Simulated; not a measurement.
Valence configurations of Po. All-electron calculation, Dirac Kohn-Sham, PBE, spin-unpolarised, spherical densities, point nucleus; open shells fill j = l - 1/2 first. Program: a radial shooting solver on a logarithmic mesh with Libxc functionals. Order these by energy: [Xe] 4f14 5d10 6s1 6p5; [Xe] 4f14 5d8 6s2 6p6; [Xe] 4f13 5d10 6s2 6p5; [Xe] 4f14 5d9.5 6s2 6p4.5; [Xe] 4f14 5d10 6s1.5 6p4.5; [Xe] 4f12 5d10 6s2 6p6; [Hg] 6p4; [Xe] 4f14 5d9 6s2 6p5; [Xe] 4f13 5d10 6s1 6p6; [Xe] 4f13.5 5d10 6s0.5 6p6.

Answer. From the lowest, in eV above it: [Hg] 6p4 0.000; [Xe] 4f14 5d10 6s1.5 6p4.5 5.904; [Xe] 4f14 5d10 6s1 6p5 11.915; [Xe] 4f14 5d9.5 6s2 6p4.5 13.647; [Xe] 4f14 5d9 6s2 6p5 28.191; [Xe] 4f14 5d8 6s2 6p6 59.950; [Xe] 4f13.5 5d10 6s0.5 6p6 103.62; [Xe] 4f13 5d10 6s2 6p5 174.29; [Xe] 4f13 5d10 6s1 6p6 187.44; [Xe] 4f12 5d10 6s2 6p6 368.67. NIST lists [Hg] 6p4 as the ground configuration; this level of theory agrees among the configurations tried. The energies are those of spherical spin-averaged densities, not of single terms.

Cost: 10 timed runs behind this took 0.22 to 0.45 s of wall time each (median 0.32 s), on one thread (processor not recorded).
